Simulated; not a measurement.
Reaction (redistribution): `C[O][Al]([OH])[CH2]Cl` + `[OH][GeH2][Br]` → `C[O][Al]([OH])[Br]` + `[OH][GeH2][CH2]Cl`

Isolated molecules relaxed with PBE0-D4/def2-TZVP; ΔE leaves out vibrations. CBS: MP2 limit from def2 TZ/QZ plus the TZ coupled-cluster correction, frozen cores. Functionals use def2-TZVPP. For Br, Ge outer-core shells are correlated without core-valence functions, which leaves a few kJ/mol of doubt a bond. Scalar relativity is left out up to krypton. One conformer a species, not always the lowest.

CCSD(T)/CBS gives -64.6 kJ/mol.

**Question.** Another level gave -50.1 kJ/mol. Which?
A. HF/def2-TZVPP
B. MP2/def2-TZVPP
C. ωB97M-V/def2-TZVPP
D. PBE/def2-TZVPP

**Answer.** D. PBE -50.1, MP2/def2-TZVPP -65.5, ωB97M-V -55.8, HF/def2-TZVPP -60.3 kJ/mol.

Largest T1 diagnostic among the species: 0.012.

From PBE to PBE0 (25 % exact exchange), in def2-TZVPP and without D4, ΔE moves by −4.8 kJ/mol.

CCSD(T)/CBS has its own doubt, a few kJ/mol and more with outer-core shells, so smaller differences from it don't rank the levels.

Wall-clock times of runs on species here: PBE0-D4/def2-TZVP vibrational analysis (3 runs), 38 s to 2 min each. They ran on 2 to 4 threads of AMD EPYC 9B45 or Intel Xeon at 2.6 GHz (where recorded). Some shared hosts; development build.
